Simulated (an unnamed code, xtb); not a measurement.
## Two isomers of C3H9InO2

Structure a: `C[CH](C)[In]([OH])[OH]`, a singlet. Structure b: `CC[CH2][In]([OH])[OH]`, a singlet. Both are isolated molecules in the gas phase, relaxed with PBE0-D4/def2-SVP; the shapes shown needn't be the lowest conformers.

a (Å):

```xyz
15

C    -1.2119    0.7075    1.0321
C     0.1260    0.5985    0.3130
C     0.1855    1.4434   -0.9533
In    0.6433   -1.4837   -0.0970
O     2.0609   -2.1463   -1.3443
O    -0.2228   -3.0878    0.7298
H    -2.0473    0.3551    0.4049
H    -1.2349    0.1293    1.9691
H    -1.4306    1.7592    1.2928
H     0.9293    0.9229    0.9976
H    -0.0086    2.5069   -0.7227
H     1.1677    1.3921   -1.4489
H    -0.5730    1.1345   -1.6913
H     2.5264   -1.4306   -1.7905
H    -0.9319   -2.8518    1.3378
```

b (Å):

```xyz
15

C    -1.5195    0.7417   -0.6942
C    -0.1030    1.0717   -1.1458
C     0.7360    1.6900   -0.0320
In    2.7407    2.2048   -0.6048
O     3.3563    2.1176   -2.5141
O     4.1513    2.8158    0.6847
H    -2.0502    1.6456   -0.3537
H    -2.1092    0.2954   -1.5102
H    -1.5147    0.0270    0.1448
H    -0.1432    1.7545   -2.0115
H     0.3843    0.1555   -1.5208
H     0.8212    1.0130    0.8343
H     0.2776    2.6194    0.3464
H     4.2751    2.3788   -2.6382
H     4.9962    3.0124    0.2655
```

Problem. Estimate which is lower in electronic energy at CCSD(T)/def2-SVP + ΔMP2/def2-TZVPP, and by roughly how much.

Solution. The CCSD(T)/def2-SVP + ΔMP2/def2-TZVPP calculation puts structure b lower, by 3.4 kcal/mol.

How the difference moves with the method:

```
                             level          geometry  E(b) − E(a) (kcal/mol)  departure from the last row (kcal/mol)  job, with rough time for the two
                  PBE0-D4/def2-SVP  PBE0-D4/def2-SVP                      −3.0                                    +0.4               optimisation, 4 min
                       HF/def2-SVP  PBE0-D4/def2-SVP                      −5.1                                    −1.7           part of the CCSD(T) run
                      MP2/def2-SVP  PBE0-D4/def2-SVP                      −2.7                                    +0.7           part of the CCSD(T) run
                  CCSD(T)/def2-SVP  PBE0-D4/def2-SVP                      −2.7                                    +0.7                      single point
CCSD(T)/def2-SVP + ΔMP2/def2-TZVPP  PBE0-D4/def2-SVP                      −3.4                                                     single point, 3.3 min
```

As drawn, both hold the same kinds of bond in the same numbers. Structure a has 2 methyl groups, b 1.

None of the levels shown reverses the order. The largest departure from CCSD(T)/def2-SVP + ΔMP2/def2-TZVPP is that of HF/def2-SVP, 1.7 kcal/mol. A small imaginary or near-zero mode remains, so no thermal terms are given. Levels run at GFN2-xTB geometries aren't shown. The last row adds to CCSD(T) the change of the MP2 difference between the two basis sets, here −0.7 kcal/mol.

The correlated steps freeze 9 core orbitals; the filled d shell of In is correlated, in a basis made for valence electrons. Atoms past krypton carry core potentials in the def2 sets and no spin–orbit term is included. Codes used: unnamed code, xtb 6.7.1; the last row on 2 threads of Arm Neoverse V2 on a shared host.
